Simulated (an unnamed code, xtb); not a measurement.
Species: CH2I, net charge 0, doublet state. It need not be the lowest isomer of its formula. SMILES: I[CH2]

Atoms: C1, I2, H3, H4. Bonds: C1-I2, C1-H3, C1-H4.

Optimised bond lengths (Å) and angles (degrees) at several levels: GFN1-xTB with xtb; HF/def2-TZVP with the unnamed code; PBE/def2-TZVP with the unnamed code; B3LYP-D3(BJ)/def2-TZVP with the unnamed code; PBE0/def2-TZVP with the unnamed code; wB97X-V/def2-TZVP with the unnamed code; MP2/def2-TZVP with the unnamed code.

```json
[
 {"coordinate": "C1-I2", "GFN1-xTB": "2.051", "HF/def2-TZVP": "2.057", "PBE/def2-TZVP": "2.042", "B3LYP-D3(BJ)/def2-TZVP": "2.045", "PBE0/def2-TZVP": "2.029", "wB97X-V/def2-TZVP": "2.026", "MP2/def2-TZVP": "2.032"},
 {"coordinate": "C1-H3", "GFN1-xTB": "1.075", "HF/def2-TZVP": "1.069", "PBE/def2-TZVP": "1.085", "B3LYP-D3(BJ)/def2-TZVP": "1.077", "PBE0/def2-TZVP": "1.079", "wB97X-V/def2-TZVP": "1.080", "MP2/def2-TZVP": "1.077"},
 {"coordinate": "I2-C1-H3", "GFN1-xTB": "120.8", "HF/def2-TZVP": "118.5", "PBE/def2-TZVP": "118.2", "B3LYP-D3(BJ)/def2-TZVP": "118.3", "PBE0/def2-TZVP": "118.4", "wB97X-V/def2-TZVP": "118.6", "MP2/def2-TZVP": "118.6"},
 {"coordinate": "H3-C1-H4", "GFN1-xTB": "118.4", "HF/def2-TZVP": "123.0", "PBE/def2-TZVP": "123.6", "B3LYP-D3(BJ)/def2-TZVP": "123.4", "PBE0/def2-TZVP": "123.2", "wB97X-V/def2-TZVP": "122.7", "MP2/def2-TZVP": "122.7"}
]
```
